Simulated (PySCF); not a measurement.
**Steps of a relaxation of [Ra(NH3)2]2+**

[Ra(NH3)2]2+ (singlet). PySCF 2.14.0, RKS PBE0, Ra CRENBL with ECP78, N def2-SVP, H def2-SVP; non-relativistic Hamiltonian with scalar-relativistic core potentials where named; density fitting; no spin-orbit coupling. Origin of the start: displaced along the imaginary mode. Columns: position (Å) and force (eV/Å). Energies are counted from the last step; some of the 20 steps are shown. Forces carry noise of the integration grid, about 0.01 to 0.03 eV/Å.

Run from Python with OMP_NUM_THREADS=2. Where DIIS fails, smearing, a level shift and second-order steps follow.
It took 97 s on 2 threads of Arm Neoverse V1, with other jobs on the host, from the converged density of the start.

```xyz
9
step 0  E = 0.128 eV
Ra    0.0000   -0.0323    0.0000     0.00   -0.04    0.00
N    -0.0033    0.2088    2.9226     0.00   -0.03    0.06
H     0.7998    0.7047    3.3298    -0.03   -0.03   -0.02
H    -0.8073    0.7047    3.3280     0.03   -0.03   -0.02
H    -0.0039   -0.6871    3.4299     0.00    0.10   -0.05
N     0.0033    0.2088   -2.9225     0.00    0.07   -0.05
H     0.8074   -0.2232   -3.3953    -0.02    0.03    0.03
H    -0.7997   -0.2232   -3.3971     0.02    0.03    0.03
H     0.0037    1.1686   -3.2952     0.00   -0.11    0.04
```

```xyz
9
step 6  E = 0.060 eV
Ra    0.0000   -0.8044   -0.0010     0.00    0.05    0.00
N    -0.0031    0.2238    2.7534     0.00   -0.03   -0.03
H     0.7996    0.8065    3.0233    -0.02   -0.05   -0.03
H    -0.8064    0.8065    3.0215     0.02   -0.05   -0.03
H    -0.0039   -0.5204    3.4656     0.00    0.11   -0.09
N     0.0031    0.2263   -2.7536     0.00    0.04    0.08
H     0.8081   -0.0786   -3.3155    -0.03    0.03    0.03
H    -0.8006   -0.0786   -3.3173     0.03    0.03    0.03
H     0.0032    1.2486   -2.8763     0.00   -0.13    0.02
```

```xyz
9
step 13  E = 0.012 eV
Ra    0.0000   -1.3446    0.0014     0.00    0.02   -0.01
N    -0.0027    0.2378    2.3832     0.00   -0.10    0.12
H     0.8031    0.8579    2.5368    -0.04   -0.04   -0.01
H    -0.8088    0.8579    2.5350     0.04   -0.04   -0.01
H    -0.0036   -0.3682    3.2172     0.00    0.19   -0.06
N     0.0027    0.2395   -2.3805     0.00    0.02   -0.11
H     0.8090    0.0408   -2.9881    -0.06    0.06    0.02
H    -0.8023    0.0408   -2.9899     0.06    0.06    0.02
H     0.0026    1.2678   -2.3152     0.00   -0.16    0.04
```

**Question.** Where does the relaxation end?

**Answer.** It converges at step 19 in Cs:
```xyz
9
step 19  E = 0
Ra    0.0000   -1.4950   -0.0002
N    -0.0026    0.2226    2.2965
H     0.8020    0.8555    2.3784
H    -0.8073    0.8555    2.3766
H    -0.0036   -0.2711    3.1979
N     0.0026    0.2221   -2.2963
H     0.8076    0.1044   -2.9237
H    -0.8011    0.1044   -2.9255
H     0.0024    1.2311   -2.1038
```

**Question.** How did the contacts change?

**Answer.** 
| contact | start (Å) | end (Å) |
| --- | --- | --- |
| Ra1–N2 (NH3) | 2.932 | 2.868 |
| Ra1–N6 (NH3) | 2.932 | 2.867 |


No frequency check is given that shows the relaxed geometry to be a minimum, and it was reached by following one of several unstable modes of a saddle point.
